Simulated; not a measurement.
The program was given this input:
Input:
```yaml
crystal:
  periodic: [false, false, false]
  atoms:
    - {symbol: N, position_ang: [-0.00964627, 0.06176618, 1.39312429]}
    - {symbol: C, position_ang: [0.01052145, 0.05563648, -1.32151880]}
    - {symbol: C, position_ang: [0.00843127, 1.16003225, 0.73652206]}
    - {symbol: C, position_ang: [-0.01902078, -1.10785450, 0.76767008]}
    - {symbol: C, position_ang: [-0.00911288, -1.14219824, -0.61640106]}
    - {symbol: C, position_ang: [0.01996666, 1.26655828, -0.63906399]}
    - {symbol: H, position_ang: [0.01851369, 0.04961327, -2.40308632]}
    - {symbol: H, position_ang: [-0.03428343, -2.00036717, 1.37795163]}
    - {symbol: H, position_ang: [-0.01659046, -2.08816683, -1.13625412]}
    - {symbol: H, position_ang: [0.03516978, 2.21351181, -1.15373102]}
basis:
  gaussian:
    orbitals: pcseg-0.json
magnetization: {spin_polarized: true, initial_magnetization: 1}
correlation: {method: mp2}
```
The basis file holds pcseg-0 in the JSON format of the Basis Set Exchange.

Question: Estimate the number of basis functions that the program with MP2/pcseg-0 returns for this input.

Answer: 62

Question: What MP2 correlation energy does MP2/pcseg-0 give with the 6 core orbitals frozen?

Answer: -0.4878 Eh

Question: What is the computed SCF-reference <S^2> (MP2/pcseg-0)?

Answer: 1.240. This is far above the value of a pure doublet: the unrestricted Hartree–Fock reference is strongly spin-contaminated, and the MP2 correlation energy above rests on it, so it is not a reliable one for this radical.
